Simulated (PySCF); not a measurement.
A GIAO shielding run with PySCF 2.14 (density fitting, non-relativistic, gas phase) on Ga(py)Me3 (SMILES [CH3][Ga]([CH3])([CH3])<-[n]1ccccc1):

```
$ OMP_NUM_THREADS=1 python probes_run.py task.json out

{"job": {"kind": "nmr", "xc": "B3LYP", "basis": {"default": "pcSseg-1", "Ga": "pcSseg-2"}, "pop": false}, "charge": 0, "multiplicity": 1}
Ga     0.013711    -0.013210    -1.528742
N      0.005353    -0.021771     0.636957
C      1.010996     0.530218     1.319235
C      1.018241     0.592384     2.708618
C     -0.062025     0.057255     3.405944
C     -1.107824    -0.519178     2.688712
C     -1.032281    -0.537333     1.300492
H      1.835023     0.928510     0.721571
H      1.860126     1.052078     3.229009
H     -0.088426     0.088011     4.497770
H     -1.973279    -0.952065     3.193160
H     -1.821186    -0.981429     0.687674
C      1.985401    -0.026785    -1.845692
H      2.499329    -0.794651    -1.243584
H      2.467410     0.945475    -1.648691
H      2.186726    -0.268104    -2.902887
C     -0.965720     1.695668    -1.833564
H     -1.074958     1.889837    -2.913657
H     -0.434833     2.559637    -1.401206
H     -1.981034     1.672285    -1.404745
C     -0.978114    -1.713363    -1.861723
H     -2.062355    -1.622460    -1.680040
H     -0.596759    -2.546848    -1.248580
H     -0.861202    -2.014681    -2.916039
```

Hardware: 1 thread of an Arm Neoverse V1, shared host. The job also computes ring-centre shieldings.

Problem. How large is the calculation?

Solution. 100 electrons, 286 basis functions and 1444 auxiliary functions.

Problem. How long does it take, and how much memory does it need?

Solution. 2.2 min of wall time, with 12 SCF cycles and 5 response iterations; peak memory 1.5 GiB. Times on a shared host scatter by some tens of per cent.

Problem. And these other runs on the same molecule and hardware: GIAO shielding at PBE/pcSseg-1 (pcSseg-2 on Ga); GIAO shielding at PBE0/pcSseg-1 (pcSseg-2 on Ga)?

Solution. PBE/pcSseg-1 (pcSseg-2 on Ga): 286 functions, 120 s; PBE0/pcSseg-1 (pcSseg-2 on Ga): 286 functions, 2.5 min.
